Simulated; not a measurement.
Excited configurations of Cm+: one electron is placed in a higher orbital outside [Rn] 5f8. The ground configuration is [Rn] 5f7 7s2. Calculated with a radial shooting solver on a logarithmic mesh with Libxc functionals: scalar-relativistic Kohn-Sham, PBE, spin-polarised, spherical densities, finite nucleus; open shells are filled with parallel spins first (spin-orbit coupling, left out, can overturn this in heavy ions); Fermi nuclear charge, rms radius 5.8153 fm. Excitation = E - E(ground); binding = E(ion) - E, where the ion is the core of charge +2; n* = 2/sqrt(2 binding) in atomic units, and the quantum defect is n - n*.

\begin{tabular}{lrrrr}
outer orbital & excitation (eV) & binding (eV) & eigenvalue (eV) & <r> (bohr) \\ \hline
6d & 2.063 & 9.909 & -6.461 & 3.073 \\
6f & 8.351 & 3.620 & -2.613 & 8.551 \\
7s & -0.387 & 12.359 & -9.559 & 3.624 \\
7p & 3.814 & 8.158 & -6.225 & 4.900 \\
7d & 7.224 & 4.747 & -3.632 & 7.673 \\
7f & 9.521 & 2.450 & -1.870 & 14.60 \\
\end{tabular}

The Delta-SCF ionisation energy is 11.972 eV (NIST Atomic Spectra Database: 12.4 eV, semi-empirical). Self-interaction in the functional shifts the binding energies and quantum defects, so they are the method's values and not measured ones. Open shells are spherical and high-spin; term and fine-structure splittings are not resolved. Spin-orbit splitting is averaged out at the scalar-relativistic level. A negative excitation energy means that this level of theory puts the configuration below the NIST ground configuration.

Cost: 8 timed runs behind this needed 0.3 to 0.43 s of wall time each (median 0.36 s), on one thread (processor not recorded).
